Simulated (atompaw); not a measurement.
Building the PAW (atompaw) potential for gold (PBE, scalar-relativistic).

Input for atompaw 4.2.0.5:

```
Au 79
GGA-PBE scalarrelativistic loggrid 2001 logderivrange -11 5 401
6 6 5 4 0 0
6 0 0
6 1 0
0 0 0
c
c
c
c
v
v
c
c
c
v
v
c
c
v
c
3
2.00 1.65 1.35 1.10
n
n
y
0.05
n
y
0.05
n
custom rrkj vanderbiltortho sinc
4 0 troulliermartins
1.20
1.50
1.95
2.00
2.00
2.00
2.00
PWSCFOUT
UPFDX 0.0125d0 UPFXMIN -7.d0 UPFZMESH 79.d0
END
```

Command:

```bash
atompaw < Au.input > Au.log
```

The program printed (summary file):

```
[... start of the log left out ...]
 PAW parameters:
       lmax =            3
         rc =    2.0032680412087811
        irc =         1464
   rc_shape =    1.6528716995080155
    rc_vloc =    1.3544288318243509
    rc_core =    1.1022748437528382
   Vloc: Norm-conserving Troullier-Martins with l= 4;e=   0.0000E+00
   Projector type: RRKJ pseudization + Vanderbilt ortho.
   Sinc^2 compensation charge shape zeroed at   1.6529E+00

 Number of basis functions     7
 No.   n  nodes  l      Energy         Cp coeff         Occ
  1    5    4    0   -0.8590397E+01  0.6653581E+01  0.2000000E+01
  2    6    5    0   -0.9710042E+00  0.2635656E+02  0.0000000E+00
  3    5    3    1   -0.5023189E+01  0.2964996E+00  0.6000000E+01
  4    6    4    1   -0.4932717E+00  0.8116234E+01  0.0000000E+00
  5    5    2    2   -0.1126606E+01 -0.2478343E+02  0.1000000E+02
  6  999    3    2    0.5000000E-01 -0.1527076E-02  0.0000000E+00
  7  999    1    3    0.5000000E-01  0.1233996E+02  0.0000000E+00

 Eigenvalues of overlap operator (in the basis of projectors):
    1       -1.02989923E-01
    2        2.41783672E-03
    3        1.21317142E+00
    4        1.24847468E+02
    5        6.00649010E+02
    6        1.71547415E+03
    7        3.08229884E+03

The overlap operator has at least one negative eigenvalue!
It might be not positive definite...
Program is stopping.
This probably means that your projectors are too similar
or that your PAW basis is incomplete.
Advice: try to change your input parameters (f.i. : reference energies).
```

The run stopped because the overlap operator built from these waves and projectors is not positive definite.

The run took about 8.9 s on one core of a shared server CPU.
